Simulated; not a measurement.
Compare A (`CC([SiH3])BF`) with its isomer B (`BC[SiH](C)F`).

Calculated with an electronic-structure code (gas phase, PBE0-D4/def2-TZVP geometries, no zero-point term in ΔE). CBS: MP2 limit from def2 TZ/QZ plus the TZ coupled-cluster correction, frozen cores. DFT in def2-TZVPP. B3LYP here is the variant with VWN-RPA as its local correlation; programs differ in this. Each species was taken in one conformer, which may not be the lowest.

Which is lower in electronic energy at CCSD(T)/CBS, and by how much? (Estimate.)

The program gave: B, by 55.8 kJ/mol.

Give E(B) − E(A) in kJ/mol with B2PLYP, HF/def2-TZVPP, PBE-D4, B3LYP, CCSD(T)/def2-TZVPP, B3LYP-D4, PBE0-D4. (Best estimate.)

Computed: B2PLYP -53.6, HF/def2-TZVPP -56.7, PBE-D4 -44.4, B3LYP -52.6, CCSD(T)/def2-TZVPP -49.4, B3LYP-D4 -51.7, PBE0-D4 -48.4. None reverses the order clearly.

Largest T1 diagnostic: 0.012.

From PBE to PBE0 (25 % exact exchange), in def2-TZVPP and without D4, E(B) − E(A) moves by −3.8 kJ/mol.

Wall-clock times of runs on species here (13 atoms): PBE-D4/def2-TZVPP single point (2 runs), 2.4 to 3 s each; CCSD(T)/def2-TZVPP single point (2 runs), 86 s to 4.1 min each. They ran on 4 threads of Arm Neoverse V1 or Intel Xeon 6975P-C. The hosts were shared, so the times are rough. The program was a development build.
